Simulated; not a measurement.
PBE exchange is replaced step by step with exact exchange (0 % is PBE, 25 % PBE0; no dispersion term), basis def2-SVP. System: CoCl(CO)4 (CoC4ClO4). The state is a singlet with charge 0. Geometry: r2SCAN-D4/def2-SVP, each spin state at its own.

Geometry of the singlet:

```tsv
atom	x (Å)	y (Å)	z (Å)
Co1	-0.005	-0.051	-0.066
Cl2	-0.115	-1.465	-1.849
C3	0.079	1.035	1.304
O4	0.133	1.746	2.200
C5	0.286	-1.558	0.897
O6	0.465	-2.546	1.445
C7	-1.700	0.389	-0.526
O8	-2.766	0.622	-0.868
C9	1.379	0.700	-0.961
O10	2.243	1.127	-1.576
```

```csv
exact exchange (%),HOMO (eV),LUMO (eV),gap (eV),triplet − singlet (kJ/mol)
10,-6.67,-3.29,3.38,80.3
40,-8.32,-1.35,6.97,-21.7
```

**Question.** Estimate the row for 15 %.

**Answer.** 
| exact exchange (%) | HOMO (eV) | LUMO (eV) | gap (eV) | triplet − singlet (kJ/mol) |
| --- | --- | --- | --- | --- |
| 15 | -6.94 | -3.00 | 3.94 | 64.7 |

Time and hardware: 6 timed runs behind this (inputs of 10 atoms) took 3.3 to 8.5 s of wall time each (median 5 s), on 4 threads of Arm Neoverse V1. The hosts were shared, and the program was a development build.
